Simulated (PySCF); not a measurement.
A species of formula C6H8F3OP has this rotational fingerprint, computed with PBE0/pcSseg-1 in PySCF (dipole) on a GFN2-xTB geometry, gas phase:

```
Rotational constants : A = 2551, B = 404.0, C = 384.0 MHz
Dipole components    : |μa| = 3.44 D, |μb| = 4.00 D, |μc| = 0.77 D
Inertial defect      : -132.80 u·Å²
κ                    : -0.98
```

**Question.** Which candidate fits, each taken in the one conformer that was computed?
A. `[O:1]=[P:2]1([C:3]([F:4])=[C:5]([F:6])[F:7])[CH2:8][CH2:9][CH2:10][CH2:11]1` with O1–P2–C3–F4 -108°, O1–P2–C8–C9 -143°, P2–C8–C9–C10 40°, C8–C9–C10–C11 -52°, C9–C10–C11–P2 37°
B. `[CH3:1][C:2]#[C:3][P@@H:4](=[O:5])[CH2:6][CH2:7][C:8]([F:9])([F:10])[F:11]` with C3–P4–C6–C7 -162°, P4–C6–C7–C8 -72°
C. `[CH2:1]=[CH:2][CH2:3][P@:4](=[O:5])([CH:6]=[CH2:7])[C:8]([F:9])([F:10])[F:11]` with C1–C2–C3–P4 104°, C2–C3–P4–O5 -177°, C3–P4–C6–C7 129°
D. `[CH3:1][CH2:2][P:3]1[C:4]([O:5][CH3:6])=[C:7]1[C:8]([F:9])([F:10])[F:11]` with C1–C2–P3–C4 73°, P3–C4–O5–C6 -177°
E. `[CH3:1][C@H:2]1[CH2:3][P@@:4](=[O:5])([C:6]([F:7])=[C:8]([F:9])[F:10])[CH2:11]1` with C3–P4–C6–F7 -34°, C1–C2–C3–P4 103°, C2–C3–P4–O5 135°, C3–P4–C11–C2 -12°, C1–C2–C11–P4 -103°
F. `[CH3:1][P@:2]1(=[O:3])[CH:4]=[C:5]([C:6]([F:7])([F:8])[F:9])[CH2:10][CH2:11]1` with C1–P2–C4–C5 -98°, C4–C5–C10–C11 -16°, C5–C10–C11–P2 23°, C1–P2–C11–C10 86°

**Answer.** B. It is CC#C[P@@H](=O)CCC(F)(F)F, a near-prolate asymmetric top, point group C1. The candidates at the same level (rigid rotor, commonest isotopes):

```
                         SMILES  A (MHz)  B (MHz)  C (MHz)  μa (D)  μb (D)  μc (D)  Δ (u·Å²)  point group                        rotor
       CC#C[P@@H](=O)CCC(F)(F)F     2551    404.0    384.0    3.44    4.00    0.77   -132.80           C1  near-prolate asymmetric top
          O=P1(C(F)=C(F)F)CCCC1     1556    683.0    626.2    2.35    1.01    3.46   -257.79           C1               asymmetric top
     C[P@]1(=O)C=C(C(F)(F)F)CC1     1980    536.4    519.7    0.19    1.90    2.94   -224.95           C1  near-prolate asymmetric top
           CCP1C(OC)=C1C(F)(F)F     1198    697.1    532.4    1.42    2.08    1.14   -197.64           C1               asymmetric top
C[C@H]1C[P@@](=O)(C(F)=C(F)F)C1     1352    731.1    664.7    2.29    3.16    1.58   -304.77           C1               asymmetric top
      C=CC[P@](=O)(C=C)C(F)(F)F     1130    918.2    715.6    0.96    3.11    2.49   -291.57           C1               asymmetric top
```

`O=P1(C(F)=C(F)F)CCCC1` has B 69 % too high; `C[C@H]1C[P@@](=O)(C(F)=C(F)F)C1` has B 81 % too high; `C[P@]1(=O)C=C(C(F)(F)F)CC1` has C 35 % too high; `C=CC[P@](=O)(C=C)C(F)(F)F` has B 127 % too high; `CCP1C(OC)=C1C(F)(F)F` has B 73 % too high. No structure here is proved a minimum.

Timing: 6 timed runs behind this (PBE0/pcSseg-1 NMR shielding; inputs of 19 atoms) needed 48 s to 3.2 min of wall time each (median 76 s), on one thread of Arm Neoverse N1 or Arm Neoverse V1 (where recorded). Some hosts were shared with other jobs, which can slow a run.
